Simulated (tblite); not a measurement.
Species: C3H8B2O2.
Atom-mapped SMILES: `[CH2:1]=[CH:2][BH:3][O:4][BH:5][O:6][CH3:7]` (hydrogens: H8, H9 on C1; H10 on C2; H11 on B3; H12 on B5; H13, H14, H15 on C7)

Geometry (GFN2-xTB, Å), atoms numbered from 1 in this order:
```xyz
15
C3H8B2O2 angstrom
C     -2.1505    0.3173    0.2124
C     -1.9522   -0.9696   -0.0520
B     -0.6436   -1.5258   -0.7330
O      0.3182   -0.7115   -1.0861
B      1.1162    0.3384   -1.1872
O      1.9360    0.7427   -0.1892
C      1.9616    0.1079    1.0705
H     -3.0476    0.6951    0.6801
H     -1.4048    1.0574   -0.0414
H     -2.7334   -1.6706    0.2198
H     -0.5150   -2.6820   -0.9429
H      1.1878    0.9547   -2.1857
H      2.8446    0.4683    1.5991
H      2.0132   -0.9794    0.9683
H      1.0652    0.3594    1.6452
```

Level: GFN2-xTB in tblite, geometry and Hessian alike; calculated harmonic values, unscaled, isolated species. This tight-binding method is rough: wavenumbers can miss measured ones by several per cent, in bad cases by 10 to 20. Modes of hydrogen on boron can be 10 to 20 % off. One conformer, not necessarily the lowest. The optimisation stopped once no atom felt more than 0.01 eV/Å.

Lowest wavenumbers of the output (negative numbers stand for imaginary wavenumbers):
```
mode    cm-1
  1     -39.8
  2      39.0
  3      67.5
  4      73.1
  5     156.2
  6     236.8
  7     254.2
  8     337.4
  9     469.9
 10     534.9
 11     604.1
 12     770.6
 13     786.8
 14     837.8
 15     913.3
```

Q: Is this structure a minimum?

A: Not by this Hessian. 1 mode is imaginary beyond 20i (40i cm⁻¹), so at this level the point lies at or near a first-order saddle. The curvature is small, so loose convergence or finite differences may be the whole cause.

Q: Which atoms move in the imaginary mode?

A: 40i: H15 (methyl hydrogen) 36 %, H14 (methyl hydrogen) 33 %, H13 (methyl hydrogen) 29 %. These are shares of the mass-weighted motion.

Q: What is the remedy?

A: Step along that mode in both directions, optimise again with tighter thresholds and repeat the frequencies. The zero-point energy of this point (70.4 kcal/mol) counts the 38 real modes alone, and thermal corrections from it aren't those of a minimum.

Run time: the GFN2-xTB harmonic vibrations run behind this (15 atoms in its input) took 0.21 s of wall time on one thread of AMD EPYC 9B45, with a peak memory of 0.18 GiB. The host was shared with other jobs.
